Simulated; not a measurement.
Input (B97M-V/def2-TZVPD):

Input:
```yaml
crystal:
  periodic: [false, false, false]
  atoms:
    - {symbol: Rb, position_ang: [-0.00000000, -0.00000000, -0.47935972]}
    - {symbol: F, position_ang: [0.00000000, 0.00000000, 1.97070106]}
basis:
  gaussian:
    orbitals: def2-TZVPD
hamiltonian:
  xc: {name: B97M-V}
total_charge: -1
magnetization: {spin_polarized: true, initial_magnetization: 1}
output: {forces: true}
```

Output:

```
Functional definition: B97M-V
integrals: 0.05 GiB planned
521 factors; their error is unknown
mean field: 0.40 GiB planned
mean field evaluation 1: about -3043.2709 eV, gradient 1.0e2 eV
mean field evaluation 2: about -2647.0314 eV, gradient 3.7e2 eV
mean field evaluation 4: about -3218.8025 eV, gradient 2.2e2 eV
mean field evaluation 8: about -3304.9688 eV, gradient 1.4e2 eV
mean field evaluation 16: about -3374.7460 eV, gradient 4.1e-2 eV
mean field evaluation 32: about -3373.9654 eV, gradient 1.7e-2 eV
mean field -3374.74606951 eV, -124.0196305696 hartree, gradient 9.5e-6 eV, S^2 0.752591; 4 other end points of the search recorded, 0 dependent functions left out
the calculation of the forces begins
reference -3374.74613605 eV, -124.0196330148 hartree; 10, 9 occupied and 63, 64 virtual orbitals, 521 factors
Total energy: -3374.74613605 eV, -124.0196330148 hartree
Atom 0 at    -0.000000    -0.000000    -0.479360 Å, force    -0.000000     0.000000    -0.101613 eV/Å
Atom 1 at     0.000000     0.000000     1.970701 Å, force     0.000000     0.000000     0.101613 eV/Å
Dipole moment:    -0.000000    -0.000000    -0.376569 e Å
```
